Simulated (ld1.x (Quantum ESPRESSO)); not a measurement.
# Before and after: TM potential for At

astatine (At), norm-conserving Troullier–Martins (Kleinman–Bylander form), made with ld1.x (Quantum ESPRESSO) 7.5 (LDA (PZ), non-relativistic). Core [Xe] 4f14 5d10, reference 6s2 6p4 (charge +1). Waves: 6p (bound): rc 2.35 bohr; 6d channel at 0.35 Ry: rc 1.85 bohr; 6s (bound): rc 1.95 bohr. Local part: the s channel. Core correction: none.

All-electron outer shells of the reference configuration (LDA (PZ), non-relativistic, ld1.x):

```json
{"shell": "6s", "level (eV)": "-23.40", "outermost node (bohr)": "1.04", "outermost maximum (bohr)": "1.91"}
{"shell": "6p", "level (eV)": "-14.64", "outermost node (bohr)": "1.11", "outermost maximum (bohr)": "2.19"}
```

Change: wave 6s (bound): rc 1.95 bohr becomes 6s (bound): rc 2.94 bohr.

Cutoffs: the cutoffs (Ry, on a coarse ladder) from which the occupation-weighted sum of valence levels, in a spherical-Bessel basis at the reference potential, stays within 10 and 1 mRy of its value at 400 Ry; they do not see the model core or the augmentation charge, which bear on the density cutoff. Errors are all-electron minus pseudo energies relative to the spin-unpolarised reference configuration.

Q: How do hardness, ghosts and transferability respond?

A: The potential gets softer (25 Ry and 45 Ry → 15 Ry and 30 Ry); both files keep a bound ghost (d); of the 9 tests that both files solve, the error grows in 7 and shrinks in 1 by more than 15 % and 0.3 meV (median size 10.1 → 22.2 meV). A larger radius leaves more room for a smooth pseudo-wave, so fewer plane waves are needed.

| quantity | base | changed |
| --- | --- | --- |
| cutoff, loose | 25 Ry | 15 Ry |
| cutoff, tight | 45 Ry | 30 Ry |
| loose cutoff by channel (10 mRy a level) | p 12 Ry, s 21 Ry | p 12 Ry, s 8 Ry |
| bound ghosts | d | d |
| error for 6s2 6p5, meV [ΔE -10.73 eV] | +5.3 | +12 |
| error for 6s2 6p3, meV [ΔE 18.81 eV] | +10 | +22 |
| error for 6s2 6p2, meV [ΔE 46.38 eV] | +56 | +116 |
| error for 6s1 6p6, meV [ΔE -2.37 eV] | +5.7 | +3.4 |
| error for 6s2 6p1, meV [ΔE 83.26 eV] | +172 | +337 |
| error for 6s2 6p4.5, meV [ΔE -6.33 eV] | +1.5 | +3.5 |
| error for 6s2 6p5.3, meV [ΔE -12.49 eV] | +7.7 | +18 |
| error for 6s2 6p4 (spin-polarised), meV [ΔE -0.50 eV] | +108 | +113 |
| error for 6s2 6p5 (spin-polarised), meV [ΔE -10.83 eV] | +26 | +34 |

 A true bound ghost makes a file unfit for plane-wave use even where its test errors are small: the radial tests pick states by their node count and pass the ghost by.

Of two timed runs behind this, the shorter took 1.2 s of wall time and the longer 1.3 s, on one thread (processor not recorded).
